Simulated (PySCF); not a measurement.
PySCF was given this input:
```python
from pyscf import gto, scf, dft

mol = gto.Mole()
mol.atom = '''
    C    -0.057749    0.657503    0.006238
    O    -0.034981   -0.748578   -0.007589
    H    -1.106104    0.950101    0.004072
    H     0.880174   -1.047950   -0.006134
    H     0.421826    1.061888    0.904334
    H     0.430444    1.079565   -0.878988
'''
mol.basis = 'def2-svp'
mol.charge = 0
mol.spin = 0
mol.verbose = 4
mol.build()

mf = dft.RKS(mol)
mf.xc = 'pbe0'
mf.disp = 'd3bjm'
mf.kernel()
```

### Question
What does this run give for the HOMO energy, total energy, Mulliken (on the basis functions themselves) charges in atom order, number of basis functions, HOMO-LUMO gap, nuclear repulsion energy?

### Answer

```
Quantity                                                                                                           Result
------------------------------------------------------------------  -----------------------------------------------------
HOMO energy                                                                                                      -7.53 eV
total energy                                                                                                 -115.4999 Eh
Mulliken (on the basis functions themselves) charges in atom order  C1 0.10, O2 -0.36, H3 0.05, H4 0.17, H5 0.02, H6 0.02
number of basis functions                                                                                              48
HOMO-LUMO gap                                                                                                     9.39 eV
nuclear repulsion energy                                                                                       40.5175 Eh
```
